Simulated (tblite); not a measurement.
A geometry optimisation, step by step.

Species: C8H6F (doublet state).
SMILES with atom numbers: `[F:1][C:2]1=[CH:3][C@@H:4]2[C@@H:5]3[CH:6]=[C:7][C@H:8]1[C@H:9]23` (hydrogens: H10 on C3; H11 on C4; H12 on C5; H13 on C6; H14 on C8; H15 on C9)
Bond orders are those of one Lewis drawing.

Computed with GFN2-xTB (tblite), gas phase: L-BFGS steps from a force-field or distance-geometry start until the largest atomic force falls under 0.01 eV/Å. 8 of its 35 geometries are shown.

Step 0: E = -672.9912 eV, largest atomic force 3.165 eV/Å
```
atom  x, y, z in Å  |  force x, y, z in eV/Å
F1     -2.311    1.854    0.055    0.643  -0.054  -0.231
C2     -1.372    0.893   -0.068   -0.979  -1.693   1.237
C3     -1.488   -0.321    0.537   -1.520   1.679   0.885
C4     -0.335   -1.144    0.237   -2.107  -2.225  -0.329
C5      1.063   -0.754    0.390    3.044  -0.679  -0.540
C6      1.553    0.563    0.768    0.544   2.278   1.788
C7      0.917    1.530    0.106    0.977  -0.796   0.946
C8     -0.083    0.970   -0.798   -0.827   1.386  -2.439
C9      0.338   -0.466   -0.901    0.366  -1.424  -0.669
H10    -2.378   -0.607    1.151    1.133   0.202  -0.574
H11    -0.518   -2.256    0.205    0.221   1.105   0.080
H12     1.817   -1.588    0.384   -0.749   0.786   0.204
H13     2.340    0.808    1.505   -0.630  -0.599  -0.430
H14    -0.149    1.486   -1.777   -0.048  -0.078   0.347
H15     0.602   -0.960   -1.816   -0.067   0.113  -0.276
```

Step 5: E = -673.5282 eV, largest atomic force 0.478 eV/Å
```
atom  x, y, z in Å  |  force x, y, z in eV/Å
F1     -2.260    1.871    0.036    0.184   0.075  -0.044
C2     -1.386    0.860   -0.055    0.095   0.055  -0.073
C3     -1.496   -0.300    0.589    0.030  -0.022  -0.059
C4     -0.371   -1.167    0.209    0.237  -0.027   0.034
C5      1.127   -0.732    0.334   -0.192  -0.158   0.144
C6      1.529    0.610    0.851    0.013  -0.105  -0.129
C7      0.909    1.513    0.113   -0.140  -0.001   0.097
C8     -0.108    0.966   -0.852    0.088   0.048  -0.086
C9      0.340   -0.511   -0.928    0.052   0.162  -0.192
H10    -2.349   -0.610    1.168    0.226   0.011   0.180
H11    -0.522   -2.238    0.220    0.013   0.014   0.082
H12     1.814   -1.567    0.409    0.041   0.179   0.039
H13     2.342    0.774    1.547   -0.461  -0.128  -0.006
H14    -0.168    1.510   -1.796   -0.099  -0.058   0.116
H15     0.596   -0.969   -1.867   -0.085  -0.045  -0.103
```

Step 10: E = -673.6095 eV, largest atomic force 0.241 eV/Å
```
atom  x, y, z in Å  |  force x, y, z in eV/Å
F1     -2.174    1.911    0.013   -0.075   0.019   0.108
C2     -1.361    0.854   -0.069    0.008   0.139  -0.016
C3     -1.462   -0.296    0.593   -0.013  -0.014   0.006
C4     -0.353   -1.168    0.188   -0.087  -0.078  -0.072
C5      1.115   -0.736    0.314    0.168   0.000  -0.110
C6      1.477    0.595    0.849   -0.158   0.163  -0.056
C7      0.856    1.510    0.132    0.093  -0.055  -0.048
C8     -0.101    0.955   -0.882   -0.044  -0.039  -0.095
C9      0.354   -0.518   -0.972   -0.107  -0.024   0.015
H10    -2.256   -0.605    1.246    0.071   0.072   0.089
H11    -0.517   -2.232    0.249    0.034  -0.106  -0.090
H12     1.843   -1.521    0.435    0.061  -0.171  -0.081
H13     2.219    0.720    1.608   -0.057   0.084   0.219
H14    -0.208    1.525   -1.800    0.103  -0.041  -0.074
H15     0.565   -0.985   -1.926    0.003   0.048   0.206
```

Step 15: E = -673.6445 eV, largest atomic force 0.188 eV/Å
```
atom  x, y, z in Å  |  force x, y, z in eV/Å
F1     -2.157    1.931    0.043    0.051  -0.115   0.078
C2     -1.351    0.867   -0.070   -0.020  -0.077  -0.003
C3     -1.445   -0.290    0.590    0.047  -0.037   0.112
C4     -0.353   -1.181    0.173   -0.018   0.112   0.033
C5      1.131   -0.741    0.291   -0.141   0.034   0.077
C6      1.444    0.596    0.854    0.003  -0.078  -0.014
C7      0.846    1.507    0.110    0.042  -0.035   0.048
C8     -0.106    0.951   -0.911    0.026   0.004   0.103
C9      0.343   -0.518   -0.979    0.131  -0.102   0.052
H10    -2.193   -0.574    1.308    0.017   0.080  -0.031
H11    -0.506   -2.253    0.228   -0.015   0.132  -0.075
H12     1.860   -1.535    0.409   -0.105   0.108  -0.112
H13     2.116    0.727    1.682   -0.084   0.066  -0.027
H14    -0.193    1.513   -1.834    0.008  -0.031  -0.094
H15     0.558   -0.991   -1.917    0.057  -0.060  -0.148
```

Step 19: E = -673.6554 eV, largest atomic force 0.053 eV/Å
```
atom  x, y, z in Å  |  force x, y, z in eV/Å
F1     -2.148    1.925    0.066    0.017  -0.015   0.024
C2     -1.347    0.862   -0.071    0.047   0.005   0.004
C3     -1.433   -0.287    0.601    0.002   0.013  -0.009
C4     -0.352   -1.179    0.171    0.000  -0.023  -0.027
C5      1.124   -0.741    0.293    0.016  -0.001  -0.011
C6      1.433    0.592    0.858   -0.019   0.037   0.006
C7      0.847    1.502    0.105   -0.032   0.022  -0.001
C8     -0.103    0.948   -0.918    0.016  -0.023  -0.030
C9      0.348   -0.523   -0.984   -0.025   0.023  -0.025
H10    -2.174   -0.553    1.331   -0.019   0.012   0.006
H11    -0.506   -2.247    0.210   -0.046  -0.016  -0.011
H12     1.854   -1.530    0.386    0.016  -0.013   0.012
H13     2.071    0.739    1.707    0.016   0.003  -0.007
H14    -0.184    1.500   -1.851   -0.018  -0.037   0.034
H15     0.565   -1.000   -1.926    0.030   0.012   0.035
```

Step 24: E = -673.6567 eV, largest atomic force 0.035 eV/Å
```
atom  x, y, z in Å  |  force x, y, z in eV/Å
F1     -2.142    1.923    0.075    0.012   0.021   0.016
C2     -1.341    0.862   -0.068   -0.022  -0.003  -0.004
C3     -1.431   -0.289    0.601   -0.003  -0.005   0.000
C4     -0.352   -1.182    0.167   -0.023   0.007  -0.002
C5      1.124   -0.740    0.293   -0.011  -0.001   0.014
C6      1.429    0.595    0.859    0.004  -0.018  -0.007
C7      0.842    1.505    0.105    0.013  -0.009  -0.005
C8     -0.102    0.946   -0.920   -0.010  -0.002   0.009
C9      0.349   -0.523   -0.985    0.012  -0.026   0.020
H10    -2.175   -0.546    1.332    0.011  -0.009  -0.006
H11    -0.517   -2.249    0.204    0.011   0.007  -0.011
H12     1.855   -1.529    0.386    0.004   0.015   0.011
H13     2.070    0.743    1.706    0.000   0.006  -0.006
H14    -0.188    1.493   -1.853   -0.012   0.014  -0.022
H15     0.575   -1.000   -1.924    0.015   0.004  -0.007
```

Step 29: E = -673.6572 eV, largest atomic force 0.020 eV/Å
```
atom  x, y, z in Å  |  force x, y, z in eV/Å
F1     -2.135    1.928    0.084    0.009  -0.001   0.003
C2     -1.342    0.862   -0.068    0.010   0.002   0.008
C3     -1.433   -0.289    0.600   -0.006  -0.004  -0.004
C4     -0.355   -1.183    0.165    0.008  -0.001  -0.001
C5      1.121   -0.741    0.296   -0.002   0.004  -0.005
C6      1.427    0.594    0.859   -0.007   0.010   0.001
C7      0.842    1.504    0.102    0.003   0.006  -0.009
C8     -0.104    0.944   -0.922    0.002   0.002  -0.001
C9      0.349   -0.525   -0.984   -0.005   0.012  -0.010
H10    -2.173   -0.547    1.332   -0.004  -0.009   0.003
H11    -0.519   -2.251    0.199    0.007  -0.003   0.000
H12     1.857   -1.526    0.391   -0.017  -0.007   0.007
H13     2.069    0.745    1.704   -0.002   0.001  -0.003
H14    -0.194    1.491   -1.856    0.005  -0.008   0.009
H15     0.584   -0.999   -1.923   -0.002  -0.005   0.002
```

Step 34: E = -673.6573 eV, largest atomic force 0.009 eV/Å
```
atom  x, y, z in Å  |  force x, y, z in eV/Å
F1     -2.130    1.930    0.088    0.000   0.000   0.005
C2     -1.340    0.862   -0.066    0.000   0.001  -0.002
C3     -1.434   -0.291    0.599    0.005   0.002   0.002
C4     -0.356   -1.184    0.163   -0.003  -0.001  -0.002
C5      1.119   -0.740    0.297    0.000  -0.001   0.004
C6      1.425    0.596    0.858    0.007   0.000  -0.002
C7      0.844    1.505    0.099   -0.004   0.000   0.004
C8     -0.104    0.944   -0.922    0.001   0.000  -0.003
C9      0.349   -0.524   -0.985    0.003  -0.004   0.003
H10    -2.173   -0.550    1.333   -0.001   0.000  -0.007
H11    -0.517   -2.252    0.197    0.002  -0.002   0.001
H12     1.853   -1.526    0.394   -0.001  -0.002   0.002
H13     2.068    0.747    1.703    0.000   0.003   0.004
H14    -0.195    1.490   -1.856   -0.004   0.003  -0.007
H15     0.586   -0.999   -1.922   -0.005   0.001  -0.002
```

**Question.** Summarise the path.

**Answer.** The energy falls by 15.36 kcal/mol from step 0 to step 34; nine tenths of that is first reached at step 9. It falls at every step. The largest force goes from 3.165 to 0.009 eV/Å. Among the bonds C4–C5 changes most, from 1.459 to 1.546 Å; the atoms move by 0.153 Å rms after alignment.

The cost below is that of the whole relaxation. The run took 0.16 s of wall time on an Arm Neoverse V2 with one thread, no GPU (shared host).
